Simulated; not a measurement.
Input for the program:
Input:
```yaml
crystal:
  periodic: [false, false, false]
  atoms:
    - {symbol: Si, position_ang: [0.00192852, 0.00722659, 1.06771357]}
    - {symbol: Cl, position_ang: [1.17861260, 1.40733335, -0.45132240]}
    - {symbol: Cl, position_ang: [-1.18020079, -1.41328466, -0.42797112]}
basis:
  gaussian:
    orbitals: 6-31G__.json
total_charge: -1
magnetization: {spin_polarized: true, initial_magnetization: 1}
correlation: {method: mp2, electrons: outside_noble_gas}
accuracy: high
```
The basis file holds 6-31G** in the JSON format of the Basis Set Exchange.

**Question.** What does this run give for the MP2 correlation energy, SCF-reference <S^2>, total energy?

**Answer.** 
```yaml
MP2 correlation energy: -0.3160 Eh
SCF-reference <S^2>: 0.772
total_energy: -1208.292106 Ha
```

A gas-phase anion may not be bound at this level; its values then depend on the basis.
